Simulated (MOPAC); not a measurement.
A run for MOPAC: PM6 on Al2Br2H4 (SMILES [AlH2][Br].[AlH2][Br]), a point of a bond scan (R = 4.229 Å).

```
PM6 1SCF PRECISE CHARGE=0 THREADS=1
Al2Br2H4

Al     1.71222689 1     0.01315889 1    -0.00901297 1
Al    -1.71220507 1    -0.01328194 1    -0.01235774 1
Br    -0.01387739 1     1.79798504 1    -0.00539268 1
H      3.61939700 1     0.04963624 1     3.76535488 1
H      2.39371034 1     0.01028497 1    -1.41938263 1
Br     0.01386723 1    -1.79792776 1     0.01534077 1
H     -2.42141804 1    -0.01070176 1     1.38417364 1
H     -2.39080664 1    -0.02665738 1    -1.42405585 1
```

Output:

```
*******************************************************************************
 **                                                                           **
 **                              MOPAC v23.2.5                                **
 **                                                                           **
 *******************************************************************************
 ** MOPAC's Digital Object Identifier: https://doi.org/10.5281/zenodo.6511958 **
 **                                                                           **
 ** Please cite the open-source release paper for use of this MOPAC version:  **
 ** J. E. Moussa and J. J. P. Stewart (2026)                                  **
 ** MOPAC: An open-source semiempirical molecular orbital program             **
 ** J. Open Source Softw., 11(119), 8025, https://doi.org/10.21105/joss.08025 **
 *******************************************************************************

                              PM6 CALCULATION RESULTS

 *******************************************************************************
 *  PM6        - The PM6 Hamiltonian to be used
 *
 *
 *
 *                 CHARGE ON SYSTEM = 0
 *
 *
 *
 *  PRECISE    - TIGHTER CRITERIA TO BE USED
 *  1SCF       - DO 1 SCF AND THEN STOP
 *  THREADS=1  - MULTI-THREADING NOT USED
 *  T=         - A TIME OF 172800.0 SECONDS REQUESTED
 *  DUMP=N     - RESTART FILE WRITTEN EVERY 7200.0 SECONDS REQUESTED
 *******************************************************************************
PM6 1SCF PRECISE CHARGE=0 THREADS=1
 Al2Br2H4

   ATOM   CHEMICAL          X               Y               Z
  NUMBER   SYMBOL      (ANGSTROMS)     (ANGSTROMS)     (ANGSTROMS)

     1      Al          1.71222689  *   0.01315889  *  -0.00901297  *
     2      Al         -1.71220507  *  -0.01328194  *  -0.01235774  *
     3      Br         -0.01387739  *   1.79798504  *  -0.00539268  *
     4       H          3.61939700  *   0.04963624  *   3.76535488  *
     5       H          2.39371034  *   0.01028497  *  -1.41938263  *
     6      Br          0.01386723  *  -1.79792776  *   0.01534077  *
     7       H         -2.42141804  *  -0.01070176  *   1.38417364  *
     8       H         -2.39080664  *  -0.02665738  *  -1.42405585  *



          CARTESIAN COORDINATES

    NO.       ATOM           X           Y           Z

     1        Al          1.7122      0.0132     -0.0090
     2        Al         -1.7122     -0.0133     -0.0124
     3        Br         -0.0139      1.7980     -0.0054
     4         H          3.6194      0.0496      3.7654
     5         H          2.3937      0.0103     -1.4194
     6        Br          0.0139     -1.7979      0.0153
     7         H         -2.4214     -0.0107      1.3842
     8         H         -2.3908     -0.0267     -1.4241

 General Reference for PM6:
 "Optimization of Parameters for Semiempirical Methods V: Modification of NDDO Approximations
 and Application to 70 Elements", J. J. P. Stewart, J. Mol. Mod., 13, 1173-1213 (2007)
 URL: https://link.springer.com/article/10.1007/s00894-007-0233-4

           Empirical Formula: H4 Al2 Br2  =     8 atoms



      MOLECULAR POINT GROUP   :   Cs


      RHF CALCULATION, NO. OF DOUBLY OCCUPIED LEVELS = 12



 ALL CONVERGERS ARE NOW FORCED ON
 SHIFT=10, PULAY ON, CAMP-KING ON
 AND ITERATION COUNTER RESET



 -------------------------------------------------------------------------------
 PM6 1SCF PRECISE CHARGE=0 THREADS=1
 Al2Br2H4



     1SCF WAS SPECIFIED, SO BFGS WAS NOT USED
     SCF FIELD WAS ACHIEVED


                              PM6 CALCULATION
                                                       MOPAC v23.2.5 Linux




          FINAL HEAT OF FORMATION =        169.74383 KCAL/MOL =     710.20820 KJ/MOL


          COSMO AREA              =        171.75 SQUARE ANGSTROMS
          COSMO VOLUME            =        166.52 CUBIC ANGSTROMS

          IONIZATION POTENTIAL    =          6.201032 EV
          HOMO LUMO ENERGIES (EV) =         -6.201 -2.757
          NO. OF FILLED LEVELS    =         12
          MOLECULAR WEIGHT        =        217.8027         POINT GROUP:  Cs

          MOLECULAR DIMENSIONS (Angstroms)

            Atom       Atom       Distance
            H     8    H     4     7.94093
            H     7    H     5     5.26885
           Br     6   Br     3     3.59608


          SCF CALCULATIONS        =          1





   ATOM   CHEMICAL          X               Y               Z
  NUMBER   SYMBOL      (ANGSTROMS)     (ANGSTROMS)     (ANGSTROMS)

     1      Al          1.71222689  *   0.01315889  *  -0.00901297  *
     2      Al         -1.71220507  *  -0.01328194  *  -0.01235774  *
     3      Br         -0.01387739  *   1.79798504  *  -0.00539268  *
     4       H          3.61939700  *   0.04963624  *   3.76535488  *
     5       H          2.39371034  *   0.01028497  *  -1.41938263  *
     6      Br          0.01386723  *  -1.79792776  *   0.01534077  *
     7       H         -2.42141804  *  -0.01070176  *   1.38417364  *
     8       H         -2.39080664  *  -0.02665738  *  -1.42405585  *

                             CARTESIAN COORDINATES

   1   Al        1.712226890     0.013158890    -0.009012970
   2   Al       -1.712205070    -0.013281940    -0.012357740
   3   Br       -0.013877390     1.797985040    -0.005392680
   4    H        3.619397000     0.049636240     3.765354880
   5    H        2.393710340     0.010284970    -1.419382630
   6   Br        0.013867230    -1.797927760     0.015340770
   7    H       -2.421418040    -0.010701760     1.384173640
   8    H       -2.390806640    -0.026657380    -1.424055850


           Empirical Formula: H4 Al2 Br2  =     8 atoms



      MOLECULAR POINT GROUP   :   Cs


                  EIGENVALUES
 -27.31569 -27.04628 -16.51267 -15.77363 -12.96745 -12.81668 -12.62342 -11.60945
 -11.32912 -11.17329 -10.86799  -6.20103  -2.75702   0.81048   0.91921   1.46878
   1.80105   4.16908   5.20942   5.49875  99.20784 102.30192 104.69180 107.01750
 107.02815 108.81293 111.03010 111.37589 112.11109 112.75508 114.18468 114.57000
 115.72776 116.69211 116.83669 117.25644 118.70438 118.82046 121.00086 121.52105


              NET ATOMIC CHARGES AND DIPOLE CONTRIBUTIONS

  ATOM NO.   TYPE          CHARGE      No. of ELECS.   s-Pop       p-Pop       d-Pop
    1         Al           0.213049        2.7870     1.31659     1.44439     0.02597
    2         Al           0.322786        2.6772     1.03834     1.60589     0.03298
    3         Br          -0.230847        7.2308     1.98550     5.23897     0.00638
    4          H           0.073693        0.9263     0.92631
    5          H          -0.052366        1.0524     1.05237
    6         Br          -0.230847        7.2308     1.98550     5.23897     0.00638
    7          H          -0.047885        1.0479     1.04789
    8          H          -0.047583        1.0476     1.04758
 DIPOLE           X         Y         Z       TOTAL
 POINT-CHG.     0.880     0.016     1.658     1.877
 HYBRID         0.142    -0.001    -0.300     0.331
 SUM            1.022     0.016     1.358     1.699


          ATOMIC ORBITAL ELECTRON POPULATIONS

     Atom    s        px        py        pz      x^2-y^2     xz        z^2       yz        xy
    1 Al   1.31659   0.39492   0.29172   0.75775   0.00500   0.00446   0.00640   0.00209   0.00802
    2 Al   1.03834   0.45993   0.29878   0.84718   0.00536   0.00730   0.00944   0.00220   0.00868
    3 Br   1.98550   1.65264   1.61186   1.97447   0.00113   0.00050   0.00109   0.00057   0.00309
    4  H   0.92631
    5  H   1.05237
    6 Br   1.98550   1.65242   1.61205   1.97450   0.00113   0.00050   0.00109   0.00056   0.00309
    7  H   1.04789
    8  H   1.04758

 **********************
 *                    *
 * JOB ENDED NORMALLY *
 *                    *
 **********************




 == MOPAC DONE ==
```

The run finished.

Cost: around 0.4 core-seconds (rough).
